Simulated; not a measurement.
One start relaxed at several levels (unnamed code in def2-TZVP with def2 ECPs; the program runs unrestricted): PtN, multiplicity 4.

```xyz
2

Pt    -0.0265    -0.0194    -1.0346
N      0.0265     0.0194     1.0346
```
Charge 0, spin multiplicity 4.

Bonds are judged by distance (1.2 times the sum of covalent radii, 1.32 for bridging hydrogen, 1.5 where pieces are held stiffly; atoms across a flat four-ring of two O, N, S or halogen bridges, and doubly bridged s-block atoms, are not joined).

The multiplicity alone is fixed; the levels may sit in different spatial states. CCSD(T) was run as well and is left out as doubtful (T1 = 0.051).

| level | first stationary point | lowering from it (kcal/mol) | final structure | point group | N–Pt bonds (Å) | lowest mode (cm⁻¹) | rough cost (core-s, shared machine) |
|---|---|---|---|---|---|---|---|
| PBE | minimum | 0.0 | same bonds | C∞v | 1.757 | 814 | 40 |
| r2SCAN | minimum | 0.0 | same bonds | C∞v | 1.750 | 818 | 80 |
| B3LYP (VWN5) | minimum | 0.0 | same bonds | C∞v | 1.772 | 769 | 30 |
| PBE0 | minimum | 0.0 | same bonds | C∞v | 1.755 | 790 | 40 |

Spin–orbit coupling is left out, which matters for heavy atoms.
PBE: At this level the state lies 11.8 kcal/mol above the end found at multiplicity 2.
PBE: At the end point <S²> = 3.76.
r2SCAN: At this level the state lies 7.43 kcal/mol above the end found at multiplicity 2.
r2SCAN, B3LYP (VWN5), PBE0: At the end point <S²> = 3.77.
B3LYP (VWN5): At this level the state lies 6.40 kcal/mol above the end found at multiplicity 2.
PBE0: At this level the state lies 3.85 kcal/mol above the end found at multiplicity 2.
